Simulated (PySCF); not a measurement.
# Removal energies of At⁷⁺ from EOM-IP-GCCSD

Reference: closed-shell At⁷⁺, [Xe] 4f14 5d10; one electron is removed. Calculated with PySCF 2.14, two-component X2C-1e with screened spin-orbit coupling, x2c-TZVPPall-2c with one added diffuse shell each of s, p, d, f type (12s12p10d4f, 126 functions); frozen [Kr] 4d10 4f14; the 24 highest virtual spinors dropped; of the others 110 kept and the rest restored at second order. No Breit or QED terms. Binding energies in eV.

```csv
level,Koopmans,second order,EOM-CCSD
5d3/2,135.68,134.74,135.07
5d5/2,131.22,130.36,130.67
```

For comparison, the ionisation energy of At⁷⁺ is 130.1 ± 2.1 eV (theoretical estimate listed by NIST; NIST Atomic Spectra Database, ionization energies).

Only part of the computed levels is shown.

Timing: the PySCF run behind this lasted 19 s of wall time on 4 threads of Arm Neoverse V1. The host was shared with other jobs, which can slow a run. Work shared with other runs, such as the integrals, isn't counted.
